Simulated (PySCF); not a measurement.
Theory: PySCF, delta-SCF UKS SCAN, pcX-2 on the ionised atom, pcseg-1 elsewhere, spin-free X2C. Geometries: PBE0-D3(BJ)/def2-SVP; isolated species, one conformer each. Values against the vacuum level.

**Question.** Order these sites by rising C 1s binding energy.
A. C4 in `[H]/[N:2]=[CH:3]/[C:4]#[N:5]`
B. Carbon in `B[PH2+][SiH2]N(C)C`
C. C1 in `[CH2:1]=[CH:2][CH2:3][CH:4]=[CH2:5]`
D. C4 in `[CH:1]#[C:2][CH2:3][CH2:4][CH3:5]`
E. C3 in `[H]/[N:4]=[CH:3]\[C:2]#[N:1]`

**Answer.** C (290.14 eV), D (290.78 eV), A (292.99 eV), E (294.11 eV), B (295.56 eV).

The highest is bonded to N and 3 H in a species of charge +1, the lowest to C (double bond) and 2 H; the range is 5.42 eV.

**Question.** Order these sites by rising N 1s binding energy.
A. Nitrogen in `N[SiH2]S[SiH3]`
B. Nitrogen in `B[PH2+][SiH2]N(C)C`
C. N2 in `[H]/[N:2]=[CH:3]/[C:4]#[N:5]`
D. N1 in `[NH2:1][SiH2:2][NH:3][SiH3:4]`

**Answer.** D (404.66 eV), A (404.96 eV), C (406.09 eV), B (408.92 eV).

The highest is bonded to 2 C and Si in a species of charge +1, the lowest to 2 H and Si; the range is 4.26 eV.

**Question.** Order these sites by rising Si 1s binding energy.
A. Si4 in `[NH2:1][SiH2:2][NH:3][SiH3:4]`
B. Silicon in `B[PH2+][SiH2]N(C)C`
C. Si2 in `[NH2:1][SiH2:2][S:3][SiH3:4]`

**Answer.** A (1846.81 eV), C (1847.29 eV), B (1851.75 eV).

The highest is bonded to N, 2 H and P in a species of charge +1, the lowest to N and 3 H; the range is 4.94 eV.

2 of these hole states are spin-contaminated (⟨S²⟩ up to 0.89, against 0.75; counted from 0.85) and less certain.

Timing: 7 timed runs behind this (inputs of 6 to 18 atoms) took 9.9 to 98 s of wall time each (median 28 s), on one thread (processor not recorded).
